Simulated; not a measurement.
PBE-D3(BJ) against PBE0-D3(BJ) for SbFCl, multiplicity 2. Each level is taken at its own relaxed geometries (where no basis is named, def2-TZVP with def2 ECPs; DFT functionals carry a dispersion term only where D3 is named).

The structure compared is the lowest at PBE0-D3(BJ) among those that both levels reach and that pass the checks made (modes over 15 cm⁻¹, clear bonding, no singlet with degenerate open orbitals and, where defined, T1 under 0.022 for singlets or 0.03 for open shells and <S²> within 0.1 of the pure value). Its geometry at PBE0-D3(BJ):

```xyz
3

Sb     0.1716     0.0000    -0.9297
F      1.5038     0.0000     0.4400
Cl    -1.6754     0.0000     0.4895
```
Charge 0, spin multiplicity 2.

```
quantity                               PBE-D3(BJ)  PBE0-D3(BJ)  PBE-D3(BJ) − PBE0-D3(BJ)
-------------------------------------  ----------  -----------  ------------------------
mean Cl–Sb bond (Å)                         2.355        2.329                    +0.026
mean F–Sb bond (Å)                          1.941        1.911                    +0.030
highest mode (cm⁻¹)                           582          621                       -39
harmonic zero-point energy (kcal/mol)        1.56         1.67                     -0.10
```

The ab initio and DFT runs are unrestricted. Only some starts were tried; other isomers or loose complexes may lie lower. Modes are matched by rank, not by symmetry. 

PBE0-D3(BJ) is itself an approximate functional, so these are differences between two approximations. Differences are taken before rounding.
Like structures have the same bonds, angles within 12° and torsions within 30°; open shells and d-metal species must also agree within 0.045 Å and 12 % in the top mode, and such a diatomic may not be both longer by over 0.015 Å and stiffer by over 3 % at one level, to screen out the grossest mismatches of electronic state.
Spin–orbit coupling is left out, which matters for heavy atoms.
Bonds are judged by distance (1.2 times the sum of covalent radii, 1.32 for bridging hydrogen, 1.5 where pieces are held stiffly; atoms across a flat four-ring of two O, N, S or halogen bridges, and doubly bridged s-block atoms, are not joined).
